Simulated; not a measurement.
Consider the formal exchange of groups at a C–Si bond: `C[SiH2]CB(F)F` + CH₄ → `CCB(F)F` + `C[SiH3]`.

Isolated molecules relaxed with PBE0-D4/def2-TZVP; ΔE leaves out vibrations. CBS: MP2 limit from def2 TZ/QZ plus the TZ coupled-cluster correction, frozen cores. This one scheme is used for every species. DFT in def2-TZVPP. Each species was taken in one conformer, which may not be the lowest.

Is it downhill or uphill in electronic energy at CCSD(T)/CBS, and by how much? (Best estimate.)

The calculation gave: Uphill: ΔE = +66.4 kJ/mol.

What do these levels give: PBE0-D4, B2PLYP, HF/def2-TZVPP, SCS-MP2/def2-TZVPP, HF/def2-QZVPP, MP2/CBS(def2)? (Estimate.)

The calculation gave: PBE0-D4 67.1, B2PLYP 63.7, HF/def2-TZVPP 54.0, SCS-MP2/def2-TZVPP 63.9, HF/def2-QZVPP 54.0, MP2/CBS(def2) 70.9 kJ/mol.

Largest T1 diagnostic among the species: 0.012.

The D4 term adds +6.0 kJ/mol with B3LYP and +3.6 kJ/mol with PBE0; it sums over pairs of atoms, weighted by their polarisabilities, and B3LYP, whose exchange is more repulsive, gets the larger term. In def2-TZVPP, CCSD(T) changes the Hartree–Fock value by +10.8 kJ/mol (the triples alone add +2.1 kJ/mol) and MP2 changes it by +15.3 kJ/mol.

B3LYP here is the variant with VWN-RPA as its local correlation; programs differ in this.

Wall times of runs on species here (5 to 13 atoms): PBE0-D4/def2-TZVPP single point (4 runs), 0.25 to 3.6 s each on 2 to 4 threads, plus one NVIDIA H100 GPU for one of the runs; PBE0-D4/def2-TZVP vibrational analysis (3 runs), 1.7 s to 1.7 min each on 2 to 4 threads. They ran on various AMD EPYC and Arm Neoverse processors (where recorded). Some hosts and some GPUs were shared with other jobs. The program was a development build.
